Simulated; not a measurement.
Gas-phase electronic energies from the program, PBE0-D4/def2-TZVP geometries. CCSD(T)/CBS adds triple-zeta CCSD(T) − MP2 to the extrapolated MP2 energy (def2 sets, frozen cores). This one scheme is used for every species. Functionals use def2-TZVPP. B3LYP here is the variant with VWN-RPA as its local correlation; programs differ in this.

Reaction (substitution at a C–Al bond): `[CH3][AlH][SiH3]` + `FC1N[SiH2]1` → `CN1[SiH2]C1F` + `[AlH2][SiH3]`

Question: Is it downhill or uphill in electronic energy at CCSD(T)/CBS, and by how much? (Estimate.)

Answer: The calculation gave: Uphill: ΔE = +0.70 eV.

Question: What do these levels give: PBE-D4, PBE0-D4, B3LYP-D4, ωB97X-V, B2PLYP, PBE, PBE0, MP2/def2-TZVPP, SCS-MP2/def2-TZVPP, CCSD/def2-TZVPP, MP2/CBS(def2), CCSD/CBS(def2)? (Estimate.)

Answer: the program gave: PBE-D4 0.67, PBE0-D4 0.68, B3LYP-D4 0.64, ωB97X-V 0.64, B2PLYP 0.68, PBE 0.69, PBE0 0.69, MP2/def2-TZVPP 0.69, SCS-MP2/def2-TZVPP 0.64, CCSD/def2-TZVPP 0.67, MP2/CBS(def2) 0.73, CCSD/CBS(def2) 0.70 eV.

Largest T1 diagnostic among the species: 0.013.

In def2-TZVPP, CCSD(T) changes the Hartree–Fock value by +0.09 eV (the triples alone add +0.01 eV) and MP2 changes it by +0.11 eV. The D4 term adds −0.03 eV with B3LYP and −0.02 eV with PBE0; it sums over pairs of atoms, weighted by their polarisabilities, and B3LYP, whose exchange is more repulsive, gets the larger term.

Wall-clock times of runs on species here (7 to 11 atoms): PBE-D4/def2-TZVPP single point (4 runs), 1.7 to 2.8 s each on 2 to 4 threads; PBE0-D4/def2-TZVP vibrational analysis (3 runs), 44 s to 1.8 min each on 2 threads. The processor was Arm Neoverse V1 (where recorded). Some hosts were shared, and the program was a development build.
